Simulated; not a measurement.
Reactions of C5H9AlO2, SMILES `[CH3][Al-]1([CH3])[O]C=CC=[O+]1`.

Computed with an electronic-structure code on PBE0-D4/def2-TZVP structures; ΔE is electronic, products minus reactants. CCSD(T)/CBS adds triple-zeta CCSD(T) − MP2 to the extrapolated MP2 energy (def2 sets, frozen cores). This one scheme is used for every species, atoms too. Double bonds are as drawn, so ΔE can hold a change between cis and trans. DFT in def2-TZVPP. Open shells (•) are unrestricted, without spin–orbit coupling. Spin–orbit coupling would lower the free atoms: a little for Al, C, O. Elements past krypton have def2 core potentials. Bonds to Te, Ti are less sure, by a few kJ/mol each and by 10 to 20 or more in all where they break to atoms, as the def2 sets lack core-valence functions. Scalar relativity is left out up to krypton. One conformer a species, not always the lowest.

```
                                                                                                                   reaction  r2SCAN-D4 (kJ/mol)
                                                               `[CH3][Al-]1([CH3])[O]C=CC=[O+]1` → Al• + 5 C• + 9 H• + 2 O•                7222
`[CH3][Al-]1([CH3])[O]C=CC=[O+]1` + `[OH][Ti]([OH])([F])[F]` → `[OH][Ti-]1([F])([F])[O]C=CC=[O+]1` + `[CH3][Al]([CH3])[OH]`                  74
      `[CH3][Al-]1([CH3])[O]C=CC=[O+]1` + `[CH3][Al]([OH])[OH]` → `[CH3][Al-]1([OH])[O]C=CC=[O+]1` + `[CH3][Al]([CH3])[OH]`                  -1
                                             `[CH3][Al-]1([CH3])[O]C=CC=[O+]1` + H₂O → `[CH3][Al]([CH3])[OH]` + `O=C/C=C\O`                 115
                                    `[CH3][Al-]1([CH3])[O]C=CC=[O+]1` + `OB(O)S` → `[CH3][Al]([CH3])[S]B(O)O` + `O=C/C=C\O`                 135
                                             `[CH3][Al-]1([CH3])[O]C=CC=[O+]1` + HCl → `[CH3][Al]([CH3])[Cl]` + `O=C/C=C\O`                  81
                                           `[CH3][Al-]1([CH3])[O]C=CC=[O+]1` + H₂O → `[CH3][Al-]1([OH])[O]C=CC=[O+]1` + CH₄                -150
                                            `[CH3][Al-]1([CH3])[O]C=CC=[O+]1` + NH₃ → `[CH3][Al]([CH3])[NH2]` + `O=C/C=C\O`                 163
                                           `[CH3][Al-]1([CH3])[O]C=CC=[O+]1` + H₂Te → `[CH3][Al]([CH3])[TeH]` + `O=C/C=C\O`                 131
                                           `[CH3][Al-]1([CH3])[O]C=CC=[O+]1` + HCl → `[CH3][Al-]1([Cl])[O]C=CC=[O+]1` + CH₄                -190
```

Task: Give the CCSD(T)/CBS values in the same order. (An estimate is asked.)

Result: Computed: 7156, 66, 0, 117, 136, 82, -144, 162, 125, -187 kJ/mol.

Largest T1 diagnostic: 0.023, for `[OH][Ti-]1([F])([F])[O]C=CC=[O+]1`.

Wall-clock times of runs on species here (2 to 17 atoms): PBE0-D4/def2-TZVPP single point (18 runs), 0.2 to 13 s each on 2 to 4 threads, plus one NVIDIA H100 GPU for 5 of the runs; r2SCAN-D4/def2-TZVPP single point (18 runs), 0.45 to 16 s each on 2 to 4 threads, plus one NVIDIA H100 GPU for 5 of the runs; CCSD(T)/def2-TZVPP single point (18 runs), 0.25 s to 3.5 min each on 2 to 4 threads, plus one NVIDIA H100 GPU for 6 of the runs; PBE0-D4/def2-TZVP relaxation (18 runs), 0.65 s to 1.9 min each on 2 to 4 threads, plus one NVIDIA H100 GPU for 6 of the runs; PBE0-D4/def2-TZVP vibrational analysis (16 runs), 0.8 s to 4.7 min each on 2 to 4 threads, plus one NVIDIA H100 GPU for 4 of the runs. They ran on AMD EPYC 7R13 or Arm Neoverse V1 (where recorded). Some hosts and some GPUs were shared, and the program was a development build.
